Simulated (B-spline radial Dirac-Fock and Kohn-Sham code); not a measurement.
**Compton profile of Mt¹⁰²⁺**

System: the Mt¹⁰²⁺ ion, 1s2 2s2 2p3 (predicted ground configuration).

The run's input, task.json:

```json
{"items": [{
  "Z": 109,
  "q": 102,
  "cfg": [[1, 0, 2], [2, 0, 2], [2, 1, 3]],
  "A": 277,
  "rrms": 6.0196,
  "do": ["scatter"],
  "s": [0.0, 0.05, 0.1, 0.15, 0.2, 0.25, 0.3, 0.35, 0.4, 0.45, 0.5, 0.6, 0.7, 0.8, 0.9, 1.0, 1.1, 1.2, 1.4, 1.6, 1.8, 2.0, 2.5, 3.0, 3.5, 4.0, 5.0, 6.0],
  "pz": [0, 0.1, 0.2, 0.3, 0.4, 0.5, 0.6, 0.8, 1.0, 1.2, 1.4, 1.6, 1.8, 2.0, 2.5, 3.0, 4.0, 5.0, 7.0, 10.0, 15.0, 20.0, 30.0, 40.0, 60.0, 100.0],
  "hv_scatter": [5000, 8047.8, 10000, 17479.3, 20000, 30000, 100000, 200000]
}]}
```

Run with: `python xray_run.py task.json out`

Method: the impulse approximation on relativistic Hartree-Fock (Dirac-Fock) wave functions, averaged over the configuration. Computed with a radial B-spline solver. pz is in atomic units of momentum; subshell profiles are per electron, for a selection of subshells; open shells are spread over both j values by their weights.

| pz | J total | J 1s1/2 | J 2s1/2 | J 2p1/2 | J 2p3/2 |
| --- | --- | --- | --- | --- | --- |
| 0 | 0.08340 | 0.00548 | 0.0196 | 0.00914 | 0.0120 |
| 1.6 | 0.08323 | 0.00547 | 0.0196 | 0.00914 | 0.0120 |
| 1.8 | 0.08319 | 0.00547 | 0.0195 | 0.00914 | 0.0120 |
| 2 | 0.08313 | 0.00547 | 0.0195 | 0.00914 | 0.0120 |
| 2.5 | 0.08298 | 0.00547 | 0.0194 | 0.00914 | 0.0120 |
| 3 | 0.08280 | 0.00547 | 0.0194 | 0.00914 | 0.0120 |
| 4 | 0.08234 | 0.00546 | 0.0191 | 0.00914 | 0.0120 |
| 5 | 0.08175 | 0.00545 | 0.0189 | 0.00914 | 0.0120 |
| 7 | 0.08019 | 0.00543 | 0.0181 | 0.00913 | 0.0120 |
| 10 | 0.07700 | 0.00539 | 0.0167 | 0.00910 | 0.0119 |
| 15 | 0.06981 | 0.00528 | 0.0136 | 0.00896 | 0.0115 |
| 20 | 0.06113 | 0.00514 | 0.0104 | 0.00865 | 0.0107 |
| 30 | 0.04332 | 0.00476 | 0.00496 | 0.00746 | 0.00821 |
| 40 | 0.02925 | 0.00429 | 0.00200 | 0.00583 | 0.00542 |
| 60 | 0.01432 | 0.00330 | 0.000515 | 0.00295 | 0.00187 |
| 100 | 0.005395 | 0.00173 | 0.000415 | 0.000675 | 0.000212 |

J(0) = 0.08340. The 2s1/2 subshell gives the largest part, 47 %.

Mean momentum ⟨p⟩ by subshell (a.u.): 1s1/2 164, 2s1/2 59.1, 2p1/2 75.1, 2p3/2 52.4.
